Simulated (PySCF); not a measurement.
Gas-phase basicity (−ΔG): calculation against experiment

Energies: ωB97X-D3(BJ)/def2-TZVP (PySCF, density fitting, integration grid level 2) on PBE0-D3(BJ)/def2-SVP structures. Zero-point and thermal terms (298.15 K, 1 bar) come from unscaled GFN2-xTB harmonic frequencies, with soft modes damped to free rotors in the entropy. These were taken at the GFN2-xTB minima.

```
                                    molecule  computed / kJ/mol  measured / kJ/mol  difference
                          COC(=O)OC (C3H6O3)                788                799         -11
trimethyl phosphate, COP(=O)(OC)OC (C3H9O4P)                882                861          21
                  FC(F)(F)c1ccncc1 (C6H4F3N)                879                862          17
4-aminobenzaldehyde, Nc1ccc(C=O)cc1 (C7H7NO)                890                879          11
               C=C(C)O[Si](C)(C)C (C6H14OSi)                933                898          35
```

Measured values: NIST Chemistry WebBook, evaluated or the median of agreeing entries. Evaluated proton affinities, basicities and acidities carry uncertainties of about 8 kJ/mol, some more. Mean signed difference 14.7 kJ/mol, mean absolute 19.1 kJ/mol, over these rows.

isopropenyloxytrimethylsilane: the gap is larger than usual, and may come from another state, site, conformer or species, from the functional or basis, or from an outlying measurement.

**Question.** What do calculation and experiment give for 1,4-dimethylpyrazole, `Cc1cnn(C)c1` (C5H8N2)?

**Answer.** Computed 916 kJ/mol, measured 897 kJ/mol.

Time and hardware: 6 timed runs behind this (inputs of 12 to 22 atoms) took 4.7 to 26 min of wall time each (median 9.5 min), on one thread of various Arm Neoverse and Intel Xeon processors. The hosts were shared, so the times are rough.
